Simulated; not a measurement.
Computed with an electronic-structure code on PBE0-D4/def2-TZVP structures; ΔE is electronic, products minus reactants. CCSD(T)/CBS is the MP2 limit (def2-TZVPP, def2-QZVPP) plus CCSD(T) − MP2 in def2-TZVPP, frozen cores. Functionals use def2-TZVPP. Each species was taken in one conformer, which may not be the lowest.

Consider the formal exchange of groups at a C–B bond: `CBSCN` + `CCC(C)=O` → `CCC(=O)CC` + `BSCN`.

`CBSCN`:

Cartesian coordinates in Å:
```
C 2.476 0.318 -0.129
B 0.918 0.380 -0.161
S -0.053 -0.204 1.198
C -1.793 0.059 0.611
N -2.280 -0.837 -0.384
H 2.899 -0.104 0.784
H 2.889 1.324 -0.270
H 2.840 -0.267 -0.982
H 0.334 0.825 -1.112
H -1.845 1.084 0.246
H -2.403 -0.016 1.512
H -2.239 -1.800 -0.074
H -1.742 -0.761 -1.238
```

`CCC(C)=O`:

Cartesian coordinates in Å:
```
C -1.342 1.364 -0.054
C -0.445 0.233 -0.507
C 0.511 -0.253 0.558
C 1.414 -1.396 0.173
O 0.549 0.244 1.656
H -1.950 1.060 0.800
H -0.753 2.226 0.262
H -2.009 1.677 -0.859
H 0.156 0.524 -1.378
H -1.029 -0.631 -0.847
H 2.002 -1.136 -0.712
H 2.079 -1.641 0.999
H 0.817 -2.273 -0.091
```

`CCC(=O)CC`:

Cartesian coordinates in Å:
```
C 1.973 -0.179 1.614
C 0.575 0.259 1.233
C 0.170 -0.147 -0.166
O 0.907 -0.775 -0.886
C -1.210 0.279 -0.612
C -1.562 -0.166 -2.015
H 2.070 -1.264 1.556
H 2.713 0.245 0.935
H 2.215 0.136 2.630
H -0.173 -0.149 1.924
H 0.463 1.348 1.308
H -1.267 1.370 -0.514
H -1.929 -0.107 0.122
H -0.853 0.235 -2.740
H -2.564 0.170 -2.289
H -1.527 -1.253 -2.099
```

`BSCN`:

Z-matrix (Å, degrees):
```
C
S 1 1.823
N 1 1.441 2 111.2
H 1 1.098 2 104.5 3 -125.3
H 1 1.090 2 107.9 3 119.8
B 2 1.757 1 103.7 3 -70.5
H 3 1.013 1 110.6 2 174.3
H 3 1.012 1 111.1 2 -65.6
H 6 1.193 2 116.3 1 178.6
H 6 1.192 2 120.7 1 -2.5
```

```json
{"level": "PBE-D4", "ΔE (kJ/mol)": "65.3"}
{"level": "r2SCAN-D4", "ΔE (kJ/mol)": "65.4"}
```

Task: What does CCSD(T)/CBS give? (Estimate.)

Result: Computed: +56.4 kJ/mol. The listed levels differ from it by 8.9, 9.0 kJ/mol.

Largest T1 diagnostic among the species: 0.013.

From PBE to PBE0 (25 % exact exchange), in def2-TZVPP and without D4, ΔE moves by −3.4 kJ/mol. In def2-TZVPP, CCSD(T) changes the Hartree–Fock value by +3.9 kJ/mol (the triples alone add +1.1 kJ/mol) and MP2 changes it by +5.7 kJ/mol.

CCSD(T)/CBS has its own doubt, a few kJ/mol and more with outer-core shells, so smaller differences from it don't rank the levels.

Wall times of runs on species here (10 to 16 atoms): PBE-D4/def2-TZVPP single point (4 runs), 2.2 to 3.3 s each on 2 to 4 threads, plus one NVIDIA H100 GPU for one of the runs; r2SCAN-D4/def2-TZVPP single point (4 runs), 2.4 to 6 s each on 2 to 4 threads, plus one NVIDIA H100 GPU for one of the runs; PBE0-D4/def2-TZVP relaxation (4 runs), 8 to 71 s each on 2 to 4 threads, plus one NVIDIA H100 GPU for one of the runs; PBE0-D4/def2-TZVP vibrational analysis (3 runs), 2.1 to 2.9 min each on 2 to 4 threads, plus one NVIDIA H100 GPU for one of the runs. They ran on various AMD EPYC, Arm Neoverse and Intel Xeon processors. The hosts and some GPUs were shared, so the times are rough. The program was a development build.
